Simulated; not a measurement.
Reactions of C$_{2}$H$_{8}$SeSi, SMILES `C[SiH2][Se]C`.

Program: an electronic-structure code. Geometries: PBE0-D4/def2-TZVP. ΔE: electronic, gas phase. CCSD(T)/CBS is the MP2 limit (def2-TZVPP, def2-QZVPP) plus CCSD(T) − MP2 in def2-TZVPP, frozen cores. This one scheme is used for every species, atoms too. Functionals use def2-TZVPP. Open shells (•) are unrestricted, without spin–orbit coupling. Spin–orbit coupling would lower the free atoms: a little for C, Si; clearly for Se. For Ga, Se outer-core shells are correlated without core-valence functions, so the limit isn't a true one: a few kJ/mol of doubt a bond, and 10 to 20 or more in all where bonds break to atoms. Scalar relativity is left out up to krypton. Each species was taken in one conformer, which may not be the lowest.

| reaction | MP2/CBS(def2) (kJ/mol) | ωB97X-V (kJ/mol) | HF/CBS(def2) (kJ/mol) | CCSD(T)/CBS(def2) (kJ/mol) |
| --- | --- | --- | --- | --- |
| `C[SiH2][Se]C` + H₂ → `C[SeH]` + `C[SiH3]` | 59 | 39 | 16 | 47 |
| `C[SiH2][Se]C` + `[F][Ga]([SH])[SH]` → `C[Se][SiH2]S` + `[CH3][Ga]([F])[SH]` | 18 | 24 | 34 | 21 |
| `C[SiH2][Se]C` + NH₃ → `C[SiH2]N` + `C[SeH]` | 26 | 16 | 1 | 22 |
| `C[SiH2][Se]C` → 2 C• + 8 H• + Se• + Si• | 4151 | 4144 | 3112 | 4140 |
| `C[SiH2][Se]C` + `[CH3][AlH][OH]` → `[CH3][AlH][O][SiH2]C` + `C[SeH]` | -43 | -52 | -78 | -48 |
| `C[SiH2][Se]C` + `O=CNCF` → `C[SiH2][Se]C=O` + `CNCF` | 63 | 66 | 78 | 60 |
| `C[SiH2][Se]C` + ethylene → `C=C[Se][SiH2]C` + CH₄ | -20 | -14 | -1 | -15 |
| `C[SiH2][Se]C` → `CC[SiH2][SeH]` | 4 | 1 | 0 | 2 |
| `C[SiH2][Se]C` + `S[SiH](Cl)Cl` → `C[SiH2]S[SiH](Cl)Cl` + `C[SeH]` | -9 | -10 | -2 | -7 |
| 2 `C[SiH2][Se]C` → `C[SiH2][Se][Se]C` + `C[SiH2]C` | -4 | -5 | -2 | -5 |

Largest T1 diagnostic: 0.014, for `O=CNCF`.

Wall times of runs on species here (2 to 14 atoms): PBE0-D4/def2-TZVPP single point (22 runs), 0.05 to 6 s each on 2 to 4 threads, plus one NVIDIA H100 GPU for 3 of the runs; PBE0-D4/def2-TZVP vibrational analysis (16 runs), 0.15 s to 2.3 min each on 2 to 4 threads, plus one NVIDIA H100 GPU for one of the runs. They ran on various AMD EPYC and Arm Neoverse processors (where recorded). Some hosts and some GPUs were shared with other jobs. The program was a development build.
